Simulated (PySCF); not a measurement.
Molecule: SMILES CN[SiH2]SC, C2H9NSSi.

Numbering as in the mapped SMILES `[CH3:1][NH:2][SiH2:3][S:4][CH3:5]`. Each H is labelled by its parent atom.

Spin–spin couplings on one PBE0-D3(BJ)/def2-SVP geometry, PySCF, gas phase, non-relativistic, equivalent pairs averaged (spin–dipole term only in couplings to heteroatoms); isotopes 29Si, 1H, 13C, 15N, 33S; basis pcJ-1.

**Question.** How do the couplings (Hz) change with the functional? Times are CPU seconds on 1 thread of an Arm Neoverse N1, shared host.

**Answer.** 
| functional | functions | 1J(Si3,H(Si3)) | 1J(C5,H(C5)) | 1J(C1,H(C1)) | 1J(N2,H(N2)) | 1J(N2,Si3) | 1J(C1,N2) | 1J(Si3,S4) | core-s |
| --- | --- | --- | --- | --- | --- | --- | --- | --- | --- |
| HF | 233 | -273.7 | 181.1 | 170.7 | -99.5 | 38.9 | -24.5 | 5.7 | 69 |
| LDA | 233 | -199.4 | 113.7 | 105.7 | -68.6 | 10.9 | -4.8 | 34.8 | 35 |
| PBE | 233 | -217.7 | 135.6 | 127.6 | -76.4 | 13.8 | -7.7 | 33.7 | 53 |
| KT2 | 233 | -248.6 | 144.3 | 134.6 | -82.6 | 12.8 | -3.8 | 27.0 | 55 |
| PBE0 | 233 | -225.6 | 140.3 | 132.3 | -79.4 | 18.9 | -10.5 | 28.0 | 82 |
| B97-2 | 233 | -234.8 | 134.3 | 126.8 | -76.4 | 23.7 | -10.9 | 20.7 | 80 |
| BHandHLYP | 233 | -254.3 | 159.9 | 151.2 | -88.8 | 24.5 | -15.3 | 22.1 | 90 |
| CAM-B3LYP | 233 | -238.4 | 145.9 | 137.6 | -82.4 | 20.3 | -11.8 | 27.8 | 120 |
